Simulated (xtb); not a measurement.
C₅H₅Cl, SMILES C=C(Cl)C#CC. All values are semi-empirical tight-binding results from xtb (GFN2-xTB unless named), good for trends rather than for accurate numbers. Geometry optimised at GFN2-xTB. This is a generated structure with no PubChem entry under its InChIKey; it may be hypothetical.

Optimised geometry:

Bonded distances (Å): C1–C2 1.328, C1–H7 1.075, C1–H8 1.076, C2–Cl3 1.747, C2–C4 1.408, C4–C5 1.204, C5–C6 1.442, C6–H9 1.090, C6–H10 1.090, C6–H11 1.090. Angles (°): C2–C1–H7 121.8, C2–C1–H8 120.3, H7–C1–H8 117.9, C1–C2–Cl3 120.9, C1–C2–C4 125.2, Cl3–C2–C4 113.9, C2–C4–C5 176.5, C4–C5–C6 178.1, C5–C6–H9 110.1, C5–C6–H10 109.9, C5–C6–H11 109.9, H9–C6–H10 109.0, H9–C6–H11 109.1, H10–C6–H11 108.9.

```yaml
orbital_gap: 3.92 eV
dipole_moment: 2.29 D
zero_point_energy: 49.0 kcal/mol
G − E(el) at 298.15 K (modified RRHO): 28.5 kcal/mol
static polarisability (D4 model): 69.4 bohr³
solvation energy, GFN2-xTB/ALPB(water): -2.7 kcal/mol
solvation energy, GFN2-xTB/ALPB(hexane): -5.7 kcal/mol
```

Computed atomic charges and the Wiberg bond orders between heavy atoms:
charges (e) C1 -0.10, C2 0.13, Cl3 -0.18, C4 -0.05, C5 -0.02, C6 -0.09, H7 0.06, H8 0.06, H9 0.06, H10 0.07, H11 0.07. Bond orders C1–C2 1.83, C2–Cl3 0.94, C2–C4 1.13, C4–C5 2.72, C5–C6 1.08.
